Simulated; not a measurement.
Reactions of CH₅AlSe (`C[Se][AlH2]`).

Calculated with an electronic-structure code (gas phase, PBE0-D4/def2-TZVP geometries, no zero-point term in ΔE). CBS: MP2 limit from def2 TZ/QZ plus the TZ coupled-cluster correction, frozen cores. This one scheme is used for every species. Functionals use def2-TZVPP. B3LYP here is the variant with VWN-RPA as its local correlation; programs differ in this. For As, Ge, Se, Ti outer-core shells are correlated without core-valence functions, which leaves a few kJ/mol of doubt a bond. Scalar relativity is left out up to krypton. One conformer a species, not always the lowest. Close contacts that the SMILES don't draw, and that count in the energies: Al···F 2.01 Å in `FC[Se][AlH2]`.

```tsv
reaction	r2SCAN-D4 (kcal/mol)	MP2/CBS(def2) (kcal/mol)	B3LYP-D4 (kcal/mol)	CCSD/CBS(def2) (kcal/mol)
`C[Se][AlH2]` + CH₄ → dimethyl selenide + `[AlH3]`	43.5	42.9	41.6	41.9
`C[Se][AlH2]` + fluoromethane → `FC[Se][AlH2]` + CH₄	-5.0	-4.8	-3.1	-3.8
`C[Se][AlH2]` + `CC[BH][GeH3]` → `CC[Se]C` + `[AlH2][BH][GeH3]`	44.9	45.7	43.7	43.7
`C[Se][AlH2]` + `N[SiH2][GeH3]` → `[AlH2][NH][SiH2][GeH3]` + `C[SeH]`	3.6	3.8	2.5	3.3
`C[Se][AlH2]` + arsine → `C[Se][AsH2]` + `[AlH3]`	22.9	22.2	20.6	22.6
`C[Se][AlH2]` + `[OH][Ti]([SH])([Cl])[Cl]` → `C[S][Ti]([OH])([Cl])[Cl]` + `[AlH2][SeH]`	-1.2	-1.8	-1.1	-1.0
`C[Se][AlH2]` + `O=C([SiH3])O[SiH3]` → `[AlH2][Se][SiH3]` + `CC(=O)O[SiH3]`	-29.8	-30.6	-27.6	-30.2
```

Problem. Give the CCSD(T)/CBS values in the same order. (An estimate is asked.)

Solution. The program gave: 42.2, -4.4, 43.7, 3.4, 22.6, -1.5, -29.4 kcal/mol.

Largest T1 diagnostic: 0.026, for `[OH][Ti]([SH])([Cl])[Cl]`, so its coupled-cluster energy is less sure.

Wall-clock times of runs on species here (4 to 13 atoms): PBE0-D4/def2-TZVPP single point (20 runs), 0.25 to 4.4 s each on 2 to 4 threads, plus one NVIDIA H100 GPU for one of the runs; PBE0-D4/def2-TZVP vibrational analysis (16 runs), 1.7 s to 3.2 min each on 2 to 4 threads. They ran on various AMD EPYC, Arm Neoverse and Intel Xeon processors (where recorded). Some hosts and some GPUs were shared, so the times are rough. The program was a development build.
